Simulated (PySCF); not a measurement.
trans-dichloroethylene (C₂H₂Cl₂), SMILES Cl/C=C/Cl. Heavy atoms are numbered as in [Cl:1]/[CH:2]=[CH:3]/[Cl:4]. Hydrogens are named by the atom that carries them.

Geometry: PBE-D3(BJ)/def2-SVP.

These are HF/def2-TZVPD in PySCF values and carry that method's errors.

Mulliken values depend strongly on the basis, most of all with diffuse functions as here. ESP charges are fitted to the potential on shells at 1.4 to 2.0 van der Waals radii. Atomic charges (e), one atom of each kind:

```json
[
 {"atom": "Cl1", "ESP fit": "-0.07", "meta-Löwdin": "-0.05", "IAO": "-0.03", "Mulliken": "-0.31"},
 {"atom": "C2 (CH)", "ESP fit": "-0.15", "meta-Löwdin": "-0.09", "IAO": "-0.14", "Mulliken": "0.02"},
 {"atom": "H on C2", "ESP fit": "0.22", "meta-Löwdin": "0.14", "IAO": "0.17", "Mulliken": "0.29"}
]
```
